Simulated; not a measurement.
Cost and result up the ladder for Co(NO)(CO)2(CNMe) (C₄H₃CoN₂O₃) (13 atoms). The state is a singlet with charge 0. Geometry: r2SCAN-D4/def2-SVP.

```xyz
13

Co    0.677   -0.079   -1.352
N     1.729    1.120   -1.741
O     2.475    1.952   -2.046
C     1.363   -1.722   -1.284
O     1.828   -2.775   -1.256
C    -0.726   -0.255   -2.435
O    -1.617   -0.353   -3.157
C    -0.101    0.099    0.299
N    -0.582    0.238    1.365
C    -1.146    0.409    2.642
H    -0.368    0.333    3.417
H    -1.906   -0.365    2.829
H    -1.625    1.398    2.719
```

The program on 4 threads of Arm Neoverse V1 on a shared host. Times are rough, and most runs start from the orbitals of an earlier one. r2SCAN0-D4/def2-TZVP serves as the yardstick here, not as an exact answer. Differences are given only for rows in sets of like size (and for xTB, whose basis is part of the method), since another set adds its own error. Binding counts from free atoms at the same level (Co quartet, N quartet, O triplet, C triplet, H doublet; other spins of the atoms weren't run), without zero-point energy or a counterpoise term.

Run but left out: PBE0-D4/def2-TZVP, MP2/def2-TZVP (restricted singlet, unstable towards broken spin symmetry); HF/STO-3G (restricted singlet, unstable in another Hartree–Fock run and untested here); CCSD(T)/def2-SVP (unstable by the stability test).

| level | functions | wall time |
| --- | --- | --- |
| PBE-D4/def2-SVP | 172 | 2.1 s |
| PBE0-D4/def2-SVP | 172 | 3.5 s |
| PBE-D4/def2-TZVP (with forces) | 342 | 6.5 s |
| r2SCAN-D4/def2-TZVP | 342 | 9 s |
| PBE-D4/def2-TZVPD | 417 | 9.5 s |
| r2SCAN-D4/def2-TZVPD | 417 | 15 s |
| r2SCAN0-D4/def2-TZVP | 342 | 16 s |
| PBE0-D4/def2-TZVPD | 417 | 17 s |
| B97M-V/def2-TZVP | 342 | 21 s |

Question: Estimate what each level gives for the binding energy per atom (eV).

Answer: 
```tsv
level	binding energy per atom (eV)	difference from r2SCAN0-D4/def2-TZVP (eV)
PBE-D4/def2-SVP	5.25	–
PBE0-D4/def2-SVP	4.76	–
PBE-D4/def2-TZVP (with forces)	5.12	0.68
r2SCAN-D4/def2-TZVP	4.82	0.38
PBE-D4/def2-TZVPD	5.12	0.68
r2SCAN-D4/def2-TZVPD	4.81	0.38
r2SCAN0-D4/def2-TZVP	4.44	0.00
PBE0-D4/def2-TZVPD	4.68	0.24
B97M-V/def2-TZVP	4.71	0.27
```
